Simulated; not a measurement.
```yaml
crystal:
  periodic: [false, false, false]
  atoms:
    - {symbol: Ag, position_ang: [-0.001002, -0.008065, -0.625215]}
    - {symbol: C, position_ang: [-0.117397, -0.012212, 1.300009]}
    - {symbol: O, position_ang: [0.030135, 0.036302, 2.245021]}
    - {symbol: Cl, position_ang: [-0.167086, -0.016613, -2.967156]}
basis:
  gaussian: {orbitals: def2-mTZVP}
hamiltonian: {xc: {name: LC-wPBE}}
scf: {lower_state_search: light}
```

```sh
$ dft run in.yaml --threads 4 --pin off --events-out ev --progress --plain --max-ram 3916MiB
```

Output, abridged:

```
Functional definition: LC-wPBE
918 factors; their error is unknown
303 factors; integrals over basis functions are off by at most 8.4e-5 eV
mean field evaluation 1: about -19598.5212 eV, gradient 4.1e1 eV
mean field evaluation 2: about -19598.7973 eV, gradient 4.5e1 eV
mean field evaluation 4: about -19601.3485 eV, gradient 1.6e0 eV
mean field evaluation 8: about -19601.3602 eV, gradient 5.3e-2 eV
mean field evaluation 16: about -19601.3517 eV, gradient 5.9e-5 eV
mean field -19601.35168082 eV, -720.3363879967 hartree, gradient 5.9e-5 eV, S^2 0.000000; 0 other end points of the search recorded, 0 dependent functions left out
reference -19601.35168082 eV, -720.3363879969 hartree; 25, 25 occupied and 73, 73 virtual orbitals, 918 factors
Total energy: -19601.35168082 eV, -720.3363879969 hartree
```

Hardware: 4 threads of Arm Neoverse V1 on a shared host. Wall time 0.95 s.

In the def2 sets Ag takes a core potential; there is no spin–orbit coupling. LC-ωPBE has ω = 0.4 bohr⁻¹.
